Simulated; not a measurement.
Values are calculated unless marked as measured or tabulated.
All-electron atom: Ds in [Hg] 5f14 6p5.5 6d9 7s1 7p0.5 (fractional occupations, a model configuration).

Code: a radial shooting solver on a logarithmic mesh with Libxc functionals. Model: scalar-relativistic Kohn-Sham, HCTH/407, spin-polarised, spherical densities, finite nucleus; open shells are filled with parallel spins first (spin-orbit coupling, left out, can overturn this in heavy ions); Fermi nuclear charge, rms radius 6.05 fm (estimated from 0.836 A^(1/3) + 0.57 fm).

Energy parts (Ry):
| part | energy |
|---|---|
| total | -89386.4932 |
| kinetic | 116418.7021 |
| electron-nucleus | -236515.5847 |
| Hartree | 32069.9374 |
| exchange-correlation | -1359.5480 |

Orbitals (lengths in bohr, moments of r in powers of bohr; <r^-3> diverges for s and p1/2; r(max) is where P^2 peaks; r(90%) holds 90 % of the orbital's charge):
orbital  occ.  eigenvalue (Ry)    r(max)  <r^-3>      <r^2>  r(90%)
1s up       1        -13440.44  0.005539       -  0.0001501  0.0193
1s down     1        -13440.44  0.005539       -  0.0001501  0.0193
2s up       1        -2712.949   0.03556       -   0.002186  0.0674
2s down     1        -2712.943   0.03556       -   0.002186  0.0674
2p up       3        -2066.289   0.03265  106400   0.002232  0.0700
2p down     3        -2066.284   0.03265  106400   0.002232  0.0700
3s up       1        -723.5002    0.1026       -    0.01419   0.164
3s down     1        -723.4963    0.1026       -    0.01419   0.164
3p up       3        -550.4404    0.1106   27780    0.01679   0.180
3p down     3        -550.4364    0.1106   27780    0.01679   0.180
3d up       5        -441.1115   0.09146    2509    0.01430   0.171
3d down     5        -441.1070   0.09146    2509    0.01430   0.171
4s up       1        -204.3182    0.2274       -    0.06343   0.339
4s down     1        -204.3125    0.2274       -    0.06343   0.339
4p up       3        -148.2302    0.2530    8004    0.07947   0.381
4p down     3        -148.2242    0.2530    8004    0.07947   0.381
4d up       5        -106.5956    0.2556   680.0    0.08564   0.402
4d down     5        -106.5889    0.2556   680.0    0.08564   0.402
4f up       7        -67.31671    0.2156   159.5    0.07780   0.395
4f down     7        -67.31036    0.2156   159.6    0.07779   0.395
5s up       1        -51.83663    0.4541       -     0.2464   0.660
5s down     1        -51.82430    0.4542       -     0.2464   0.660
5p up       3        -33.25429    0.5182    2255     0.3287   0.766
5p down     3        -33.24325    0.5182    2254     0.3286   0.766
5d up       5        -18.22955    0.5708   167.6     0.4250   0.883
5d down     5        -18.21624    0.5708   167.7     0.4246   0.882
5f up       7         -4.44133    0.6379   27.52     0.6541    1.13
5f down     7         -4.41544    0.6376   27.62     0.6505    1.13
6s up       1         -8.98968    0.9093       -      1.053    1.37
6s down     1         -8.93672    0.9083       -      1.049    1.37
6p up       3         -4.14978     1.106   426.2      1.676    1.75
6p down   2.5         -4.06988     1.103   430.2      1.664    1.74
6d up       5         -0.62650     1.472   16.33      4.015    2.83
6d down     4         -0.52024     1.465   16.33      4.248    2.92
7s up       1         -0.73110     2.173       -      7.282    3.71
7s down     0         -0.63086     2.178       -      8.434    4.14
7p up     0.5         -0.11936     3.335   22.55      24.56    7.16
7p down     0         -0.14620     4.607   14.45      21.11    6.06

The highest occupied level is 7p up at -1.624 eV. The configuration is held as typed, so some empty levels lie below it. Summed over all electrons, <r^2> = 86.60 bohr^2, which gives a Langevin (diamagnetic) susceptibility term of -68.6 x 10^-6 cm^3/mol. The density falls to 0.001 e/bohr^3 at r = 4.55 bohr. The electron density at the nucleus is 3.36e+07 e/bohr^3 (large components only). The spin density at the nucleus is 1321 e/bohr^3 (1s -4, 2s 0, 3s 3, 4s 1, 5s 4, 6s -67, 7s 1383).

The run behind this needed 0.83 s of wall time on one thread (processor not recorded).
